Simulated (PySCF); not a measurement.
# A survey of 19F NMR shifts

- shielding tensors at PBE0/pcSseg-1 (GIAO)
- geometry: GFN2-xTB
- program: PySCF
- no relativistic terms, one conformer, equivalent nuclei averaged, gas phase

Shieldings were converted by a linear fit to measured shifts: 19F (scatter 6.0 ppm rms, 7.0 ppm with the 5 outliers that the fit left out vs CFCl3, solution or neat liquid, with a term for F on sp3 carbon). Occasional misses reach two or three times the rms, and more in compound classes unlike the fitted ones.

(1) Give the 19F shifts of `FC1=C(C(F)(F)F)C=CC1`, `FC[C@@H]1C[C@H](F)CN1`.

(2) Order these by 19F shift, lowest first.
A. Cc1ccoc1C(=O)F
B. C=C(F)C#CC(=O)O
C. C=Cc1cnnnc1C(F)(F)F
D. C=CCOC(=S)CF

Results:

(1) 
```json
{"compound": "[F:1][C:2]1=[C:3]([C:4]([F:5])([F:6])[F:7])[CH:8]=[CH:9][CH2:10]1", "environment": "F5/6/7: fluorine of a CF3 group (×3)", "δ (ppm)": "-62.9"}
{"compound": "[F:1][C:2]1=[C:3]([C:4]([F:5])([F:6])[F:7])[CH:8]=[CH:9][CH2:10]1", "environment": "F1: vinylic fluorine", "δ (ppm)": "-108.9"}
{"compound": "[F:1][CH2:2][C@@H:3]1[CH2:4][C@H:5]([F:6])[CH2:7][NH:8]1", "environment": "F6: fluorine on an sp3 carbon", "δ (ppm)": "-161.4"}
{"compound": "[F:1][CH2:2][C@@H:3]1[CH2:4][C@H:5]([F:6])[CH2:7][NH:8]1", "environment": "F1: fluorine on an sp3 carbon", "δ (ppm)": "-221.4"}
```

(2) D (-211.7 ppm, fluorine on an sp3 carbon), B (-97.4 ppm, vinylic fluorine), C (-64.1 ppm, fluorine of a CF3 group), A (15.7 ppm, fluorine bonded to C).

Time and hardware: 6 timed runs behind this (PBE0/pcSseg-1 NMR shielding; inputs of 11 to 17 atoms) needed 30 s to 2.6 min of wall time each (median 36 s), on one thread of Arm Neoverse V1 or Intel Xeon at 2.7 GHz (where recorded). Some hosts were shared with other jobs, which can slow a run.
